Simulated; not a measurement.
Reaction (atomization): `C[O][Cu-][NH3+]` → C• + Cu• + 6 H• + N• + O•

Calculated with an electronic-structure code (gas phase, PBE0-D4/def2-TZVP geometries, no zero-point term in ΔE). CCSD(T)/CBS adds triple-zeta CCSD(T) − MP2 to the extrapolated MP2 energy (def2 sets, frozen cores). This one scheme is used for every species, atoms too. Functionals use def2-TZVPP. HSE06 is defined as in plane-wave codes. No spin–orbit coupling; open shells (•) take unrestricted orbitals. Spin–orbit coupling would lower the free atoms: a little for C, O. Scalar relativity is left out up to krypton. One conformer a species, not always the lowest.

Q: What is ΔE at CCSD(T)/CBS? (Estimate.)

A: The calculation gave: +801.7 kcal/mol.

Q: What do these levels give: LDA (SPW92), HSE06-D4, LC-ωPBE, CCSD/def2-QZVPP, HF/CBS(def2), CCSD/CBS(def2)? (An estimate is asked.)

A: The calculation gave: LDA (SPW92) 927.7, HSE06-D4 792.6, LC-ωPBE 795.7, CCSD/def2-QZVPP 774.4, HF/CBS(def2) 535.0, CCSD/CBS(def2) 787.1 kcal/mol.

Largest T1 diagnostic among the species: 0.023, so the coupled-cluster value is less sure than usual.

Leaving LDA and LC-ωPBE aside and taking each functional with its dispersion term where it has one, the values, not all of them listed here, spread over 52.8 kcal/mol, from BHLYP-D4 to PBE-D4. LDA lies +114.1 kcal/mol from PBE without D4, its usual overbinding. From PBE to PBE0 (25 % exact exchange), in def2-TZVPP and without D4, ΔE moves by −24.2 kcal/mol: exact exchange takes away binding that semilocal exchange gives to molecules. At CCSD(T), def2-SVP lies −50.8 kcal/mol from the extrapolated value and def2-TZVPP −24.6 kcal/mol: correlation converges slowly with the basis, and small sets miss more of it in the bonded molecule than in its fragments.

For atomizations the MP2-based limit and the directly extrapolated one differ by several kJ/mol either way, and by 10 to 25 for some Ge, Se and Sn compounds, so smaller differences from it don't rank the levels.

Wall times of runs on species here (10 atoms): PBE-D4/def2-TZVPP single point, 8 s; PBE0-D4/def2-TZVPP single point, 9.5 s; BHLYP-D4/def2-TZVPP single point, 10 s; LC-wPBE/def2-TZVPP single point, 11 s; PBE0-D4/def2-TZVP relaxation, 67 s. They ran on 2 threads (processor not recorded). The program was a development build.
